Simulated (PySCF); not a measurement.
Several molecules and their computed UV-vis stick spectra, shuffled. The calculation used PySCF 2.14.0, density-fitted response routines, TDDFT PBE0/def2-SVPD, vertical, gas phase, core orbitals frozen in the response. Geometries: GFN2-xTB; one conformer of each isolated species. Triplets are in the Tamm–Dancoff approximation.

A. `Clc1oc2ccccc2p1`
B. `C=CC(C[SiH2]C#N)=S`
C. `C(/OCC)=C\C=C\C`
D. `CC(=O)C(C)=C(C)C`
E. `CC[C@@H]1CCC(=O)C1`

Lowest singlet levels (six at most, fewer where fewer were computed) with oscillator strengths:

1. 4.28 eV (f 0.000); 6.64 eV (f 0.019); 7.24 eV (f 0.002); 7.32 eV (f 0.002); 7.41 eV (f 0.023); 7.49 eV (f 0.004); T1 3.72 eV
2. 2.16 eV (f 0.000); 4.55 eV (f 0.324); 4.95 eV (f 0.038); 5.33 eV (f 0.013); 5.47 eV (f 0.086); 5.81 eV (f 0.006); T1 1.71 eV
3. 5.53 eV (f 0.883); 5.65 eV (f 0.005); 5.84 eV (f 0.001); 6.02 eV (f 0.002); 6.54 eV (f 0.014); 6.54 eV (f 0.001); T1 3.18 eV
4. 3.83 eV (f 0.001); 5.26 eV (f 0.272); 6.35 eV (f 0.009); 6.52 eV (f 0.007); 6.77 eV (f 0.003); 7.08 eV (f 0.003); T1 3.24 eV
5. 4.55 eV (f 0.196); 4.84 eV (f 0.030); 5.25 eV (f 0.003); 5.53 eV (f 0.215); 5.67 eV (f 0.000); 5.70 eV (f 0.007); T1 2.75 eV

**Question.** Which spectrum belongs to which structure?

**Answer.** 1 = E, 2 = B, 3 = C, 4 = D, 5 = A.
- A: S1 at 4.55 eV, HOMO→LUMO (93%); Löwdin shares by element: HOMO carbon 32% or more, phosphorus 24%, chlorine 12% (atoms not listed hold the other 32%); LUMO carbon 28% or more, phosphorus 25%, oxygen 10%, chlorine 9% (atoms not listed hold the other 28%); HOMO -6.64 and LUMO -1.61 eV; point group Cs, 1 of its 6 listed states under f = 0.0005.
- B: S1 at 2.16 eV, HOMO→LUMO (99%); Löwdin shares by element: HOMO sulfur 77%, carbon 16% or more; LUMO carbon 52% or more, sulfur 33%; HOMO -6.64 and LUMO -2.90 eV.
- C: S1 at 5.53 eV, HOMO→LUMO (96%); Löwdin shares by element: HOMO carbon 56% or more, oxygen 15% (atoms not listed hold the other 29%); LUMO carbon 74% or more (atoms not listed hold the other 26%); HOMO -5.79 and LUMO -0.05 eV; point group Cs.
- D: S1 at 3.83 eV, HOMO→LUMO (70%), HOMO-1→LUMO (26%); Löwdin shares by element: HOMO oxygen 46%, carbon 33% or more (atoms not listed hold the other 21%); LUMO carbon 56% or more, oxygen 20% (atoms not listed hold the other 23%); HOMO -6.88 and LUMO -1.14 eV.
- E: S1 at 4.28 eV, HOMO→LUMO (98%); S1 has the pattern of n→π* at C=O; HOMO -7.06 and LUMO -0.56 eV.

Time and hardware: 5 timed runs behind this (TDDFT PBE0/def2-SVPD; inputs of 14 to 20 atoms) took 34 s to 1.9 min of wall time each (median 69 s), on one thread of various AMD EPYC, Arm Neoverse and Intel Xeon processors (where recorded). Some hosts were shared, so the times are rough.
